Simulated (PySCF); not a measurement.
Finite-field polarisability of Pb⁺ (lead, charge +1)

[Xe] 4f14 5d10 6s2 6p1, 2P determinant. Computed with PySCF 2.14 in aug-cc-pwCVTZ-DK3 with one added diffuse shell each of s, d, f type (12s10p9d6f1g, 138 functions), with scalar relativity by spin-free X2C-1e. Frozen: [Xe] 4f14 5d10. Energy changes in a uniform field (μhartree):

| axis | F (au) | HF | MP2 | CCSD | CCSD(T) |
| --- | --- | --- | --- | --- | --- |
| x | 0.0028 | -100.604 | -99.903 | -99.635 | -99.675 |
| x | 0.0056 | -402.588 | -399.788 | -398.718 | -398.877 |
| y | 0.0024 | -99.892 | -99.256 | -99.281 | -99.318 |
| y | 0.0048 | -400.037 | -397.485 | -397.573 | -397.722 |

By symmetry the remaining axis equals x.

(1) Derive α along x at CCSD(T) from the two fields.

(2) And the mean polarisability at each level?

Spin-orbit coupling, absent here, splits the open shell strongly.

## Answers

(1) With ΔE = −αF²/2 − γF⁴/24, α = −(16 ΔE(F) − ΔE(2F))/(6F²) = 25.42 bohr³.

(2) The components xx, yy, zz at CCSD(T) are 25.42, 34.47, 25.42, the third axis being equal by symmetry to one of the two computed. Means: HF 28.66, MP2 28.47, CCSD 28.43, CCSD(T) 28.44 bohr³.

The PySCF run behind this needed 2.8 min of wall time on 2 threads of Arm Neoverse V1. The host was shared, so the time is rough. Work shared with other runs, such as the integrals, isn't counted.
